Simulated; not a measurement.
The numbers below are computed, except where a source is named.
Species: La2+. Configuration: [Kr] 4d10 5s1 5p6 5d1 6p1 (not the ground configuration).

Level of theory: scalar-relativistic Kohn-Sham, B86b exchange with PBE correlation, spin-unpolarised, spherical densities, finite nucleus; Fermi nuclear charge, rms radius 4.855 fm (a radial shooting solver on a logarithmic mesh with Libxc functionals).

Energy parts (eV):
part                      energy
total                 -231066.50
kinetic                244395.57
electron-nucleus      -558067.22
Hartree                 88136.34
exchange-correlation    -5531.18

Orbitals (lengths in bohr, moments of r in powers of bohr; <r^-3> diverges for s and p1/2):
| orbital | occ. | eigenvalue (eV) | <r^-3> | <r> | <r^2> | <r^4> |
|---|---|---|---|---|---|---|
| 1s | 2 | -38773.37 | - | 0.02507 | 0.0008537 | 1.918e-06 |
| 2s | 2 | -6189.802 | - | 0.1074 | 0.01362 | 0.0003185 |
| 2p | 6 | -5550.012 | 7488 | 0.09424 | 0.01084 | 0.0002325 |
| 3s | 2 | -1340.210 | - | 0.2851 | 0.09290 | 0.01307 |
| 3p | 6 | -1135.871 | 1486 | 0.2832 | 0.09293 | 0.01366 |
| 3d | 10 | -842.2370 | 203.9 | 0.2599 | 0.07969 | 0.01145 |
| 4s | 2 | -286.9170 | - | 0.6539 | 0.4821 | 0.3377 |
| 4p | 6 | -220.4261 | 317.3 | 0.6925 | 0.5448 | 0.4433 |
| 4d | 10 | -124.1429 | 35.68 | 0.7655 | 0.6790 | 0.7480 |
| 5s | 1 | -57.4176 | - | 1.528 | 2.615 | 9.879 |
| 5p | 6 | -40.2264 | 50.41 | 1.739 | 3.405 | 17.21 |
| 5d | 1 | -18.4827 | 3.632 | 2.393 | 6.564 | 69.51 |
| 6p | 1 | -11.8342 | 8.349 | 4.227 | 19.88 | 557.3 |

The highest occupied level is 6p at -11.834 eV. The electron density at the nucleus is 3.647e+05 e/bohr^3 (large components only). Summed over all electrons, <r^2> = 62.15 bohr^2, which gives a Langevin (diamagnetic) susceptibility term of -49.2 x 10^-6 cm^3/mol. The density falls to 0.001 e/bohr^3 at r = 4.79 bohr.

Run time: the calculation behind this took 0.12 s (wall time) on one thread (processor not recorded).
